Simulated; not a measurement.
The numbers below are computed, except where a source is named.
Ionisation ladder of praseodymium, from Pr44+ to Pr58+. Each ion is in the ground configuration listed by NIST, and IE = E(next ion) - E(this ion), with E = 0 for the bare nucleus. Code: a radial shooting solver on a logarithmic mesh with Libxc functionals. Model: Dirac Kohn-Sham, PBE, spin-unpolarised, spherical densities, point nucleus; open shells are shared between the two j in proportion to 2j + 1.

species  configuration  E (hartree)  IE, Delta-SCF (eV)  IE, NIST (eV)    kind  error (eV)
Pr44+     [Ne] 3s2 3p3   -7446.3613              3560.1           3512  theory       +48.1
Pr45+     [Ne] 3s2 3p2   -7315.5308              3656.1           3729  theory       -72.9
Pr46+     [Ne] 3s2 3p1   -7181.1707              3752.2           3832  theory       -79.8
Pr47+         [Ne] 3s2   -7043.2788              4046.3           4030  theory       +16.3
Pr48+         [Ne] 3s1   -6894.5791              4138.3           4130  theory        +8.3
Pr49+             [Ne]   -6742.4976              9565.0           9378  theory      +187.0
Pr50+     [He] 2s2 2p5   -6390.9889              9830.4           9632  theory      +198.4
Pr51+     [He] 2s2 2p4   -6029.7272             10097.8           9913  theory      +184.8
Pr52+     [He] 2s2 2p3   -5658.6403             10366.8          10175  theory      +191.8
Pr53+     [He] 2s2 2p2   -5277.6692             10636.8          10959  theory      -322.2
Pr54+     [He] 2s2 2p1   -4886.7739             10907.2          11262  theory      -354.8
Pr55+         [He] 2s2   -4485.9424             11681.8          11641  theory       +40.8
Pr56+         [He] 2s1   -4056.6429             11903.8        11895.9  theory        +7.9
Pr57+             [He]   -3619.1864               48793        48571.7  theory      +221.1
Pr58+              1s1   -1826.0854               49690        49722.4  theory       -32.1

Reference values: NIST Atomic Spectra Database (exp. = measured, semi-emp. = semi-empirical, theory = theoretical value adopted there). The ionisation energy per charge of the ion left behind rises most, in proportion, at Pr57+ ([He]), from 208.84 to 841.25 eV. Spin polarisation and multiplet splitting are left out, so open shells lie too high by an amount that depends on their filling. Sharing an open shell by 2j + 1 raises it above the true ground level by a part of the spin-orbit splitting, which enters the differences from NIST. Nuclear size, the Breit interaction and QED, all absent here, shift the 1s and 2s values of heavy ions.

Beside tabulated values, note that spin-unpolarised runs miss the spin-polarisation part of the exchange energy of open shells.

Timing: 15 timed runs behind this needed 0.02 to 0.06 s of wall time each (median 0.04 s), on one thread (processor not recorded).
